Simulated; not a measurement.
Single points on C32H12ClCoF4N8⁻, that is CoCl tetrafluorophthalocyanine with one electron more.

```yaml
crystal:
  periodic: [false, false, false]
  atoms:
    - {symbol: F, position_ang: [-7.693893, -1.344797, -0.010738]}
    - {symbol: C, position_ang: [-6.517737, -0.694701, -0.020378]}
    - {symbol: C, position_ang: [-6.540137, 0.718786, -0.022266]}
    - {symbol: C, position_ang: [-5.341068, 1.439881, -0.033395]}
    - {symbol: C, position_ang: [-4.142359, 0.710282, -0.039518]}
    - {symbol: C, position_ang: [-4.143742, -0.699303, -0.036159]}
    - {symbol: C, position_ang: [-5.333260, -1.438806, -0.028032]}
    - {symbol: C, position_ang: [-2.745919, -1.110252, -0.049400]}
    - {symbol: N, position_ang: [-2.387822, -2.381490, -0.038911]}
    - {symbol: C, position_ang: [-1.119279, -2.745359, -0.054115]}
    - {symbol: N, position_ang: [-0.002844, -1.920589, -0.086286]}
    - {symbol: C, position_ang: [1.109401, -2.744582, -0.054760]}
    - {symbol: N, position_ang: [2.380641, -2.386527, -0.043350]}
    - {symbol: C, position_ang: [2.744509, -1.117960, -0.054155]}
    - {symbol: N, position_ang: [1.919814, -0.001441, -0.085177]}
    - {symbol: C, position_ang: [2.743755, 1.110748, -0.049836]}
    - {symbol: N, position_ang: [2.385672, 2.381988, -0.038753]}
    - {symbol: C, position_ang: [1.117129, 2.745873, -0.053298]}
    - {symbol: N, position_ang: [0.000692, 1.921105, -0.085423]}
    - {symbol: C, position_ang: [-1.111544, 2.745069, -0.053140]}
    - {symbol: N, position_ang: [-2.382784, 2.386950, -0.041242]}
    - {symbol: C, position_ang: [-2.746691, 1.118397, -0.052719]}
    - {symbol: N, position_ang: [-1.922000, 0.001916, -0.084494]}
    - {symbol: C, position_ang: [-0.700557, 4.142908, -0.042837]}
    - {symbol: C, position_ang: [-1.440115, 5.332435, -0.038747]}
    - {symbol: C, position_ang: [-0.696087, 6.516946, -0.032515]}
    - {symbol: F, position_ang: [-1.346187, 7.693115, -0.026567]}
    - {symbol: C, position_ang: [0.717396, 6.539399, -0.032049]}
    - {symbol: C, position_ang: [1.438548, 5.340357, -0.038996]}
    - {symbol: C, position_ang: [0.709024, 4.141566, -0.043732]}
    - {symbol: C, position_ang: [4.141555, 0.699686, -0.037089]}
    - {symbol: C, position_ang: [5.331092, 1.439155, -0.029031]}
    - {symbol: C, position_ang: [6.515582, 0.695053, -0.022005]}
    - {symbol: F, position_ang: [7.691718, 1.345155, -0.012158]}
    - {symbol: C, position_ang: [6.537955, -0.718424, -0.024966]}
    - {symbol: C, position_ang: [5.338882, -1.439501, -0.035938]}
    - {symbol: C, position_ang: [4.140174, -0.709903, -0.041166]}
    - {symbol: C, position_ang: [0.698428, -4.142465, -0.044839]}
    - {symbol: C, position_ang: [1.437910, -5.332035, -0.041641]}
    - {symbol: C, position_ang: [0.693793, -6.516508, -0.035618]}
    - {symbol: F, position_ang: [1.343785, -7.692738, -0.030709]}
    - {symbol: C, position_ang: [-0.719699, -6.538841, -0.034411]}
    - {symbol: C, position_ang: [-1.440755, -5.339735, -0.040651]}
    - {symbol: C, position_ang: [-0.711153, -4.141005, -0.045206]}
    - {symbol: H, position_ang: [-7.516683, 1.223748, -0.014443]}
    - {symbol: H, position_ang: [-5.329855, 2.539149, -0.035140]}
    - {symbol: H, position_ang: [-5.344629, -2.536991, -0.025233]}
    - {symbol: H, position_ang: [-2.538302, 5.343793, -0.037959]}
    - {symbol: H, position_ang: [1.222312, 7.515978, -0.025618]}
    - {symbol: H, position_ang: [2.537819, 5.329282, -0.038668]}
    - {symbol: H, position_ang: [5.342438, 2.537338, -0.026129]}
    - {symbol: H, position_ang: [7.514473, -1.223469, -0.018108]}
    - {symbol: H, position_ang: [5.327581, -2.538759, -0.038551]}
    - {symbol: H, position_ang: [2.536103, -5.343433, -0.041446]}
    - {symbol: H, position_ang: [-1.224710, -7.515385, -0.028100]}
    - {symbol: H, position_ang: [-2.540021, -5.328440, -0.039886]}
    - {symbol: Co, position_ang: [-0.001086, 0.000230, 0.038153]}
    - {symbol: Cl, position_ang: [-0.000965, -0.000251, 2.209743]}
basis:
  gaussian: {orbitals: def2-SVP, fitting: {mean_field: def2-universal-jkfit}}
total_charge: -1
magnetization: {spin_polarized: true, initial_magnetization: 1}
hamiltonian: {xc: pbe0, dispersion: d4}
scf: {omitted_lower_state_checks: [starts]}
output: {orbitals: {seedname: orbitals}}
```

The file start.molden holds the orbitals of an earlier run on this structure, at another level or in another basis.

```sh
$ dft run in.yaml --threads 4 --pin off --events-out ev --progress --plain --max-ram 66560MiB --backend cuda --devices 0, --max-vram 37GiB
```

Output, abridged:

```
Functional definition: PBE0
3932 factors; integrals over basis functions are off by at most 2.1e-1 eV
mean field evaluation 1: about -106178.8862 eV, gradient 6.9e1 eV
mean field evaluation 2: about -106058.3193 eV, gradient 2.0e2 eV
mean field evaluation 4: about -106200.0996 eV, gradient 1.8e1 eV
mean field evaluation 8: about -106201.7102 eV, gradient 4.6e-1 eV
mean field evaluation 16: about -106201.6769 eV, gradient 1.2e-2 eV
mean field evaluation 32: about -106201.6769 eV, gradient 2.0e-4 eV
mean field -106201.67691652 eV, -3902.8396406001 hartree, gradient 1.2e-5 eV, S^2 0.769800; 0 other end points of the search recorded, 0 dependent functions left out
reference -106201.67698509 eV, -3902.8396431199 hartree; 171, 170 occupied and 554, 555 virtual orbitals, 3932 factors
Total energy: -106204.53388372 eV, -3902.9446322080 hartree
Checks for a lower state left out: starts
```

Hardware: 4 threads of AMD EPYC 7R13 on a shared host and a share (37 GiB) of an NVIDIA H100 80GB HBM3. Wall time 50 s, peak host memory 1.5 GiB.

As the first input, with `gaussian: {orbitals: def2-SVP, fitting: {mean_field: def2-universal-jkfit}, initial_orbitals: start.molden}`, `hamiltonian: {xc: r2scan, dispersion: d4}` (abridged; 39 s):

```
Functional definition: r2SCAN
mean field evaluation 16: about -106244.6027 eV, gradient 1.0e-5 eV
mean field -106244.60273216 eV, -3904.4171352287 hartree, gradient 1.0e-5 eV, S^2 0.800843
Total energy: -106245.60481790 eV, -3904.4539612004 hartree
Checks for a lower state left out: starts
```

The first input with `gaussian: {orbitals: def2-SVP, fitting: {mean_field: def2-universal-jkfit}, initial_orbitals: start.molden}`, `hamiltonian: {xc: pbe, dispersion: d4}` (abridged; 33 s):

```
Functional definition: PBE
mean field -106200.14816300 eV, -3902.7834599444 hartree, gradient 1.4e-5 eV, S^2 0.824700
Total energy: -106203.42429766 eV, -3902.9038556724 hartree
Checks for a lower state left out: starts
```

Geometry: PBE-D4/def2-SVP, that of the neutral singlet.

Single mean-field runs in def2-SVP are fitted with def2-universal-jkfit.
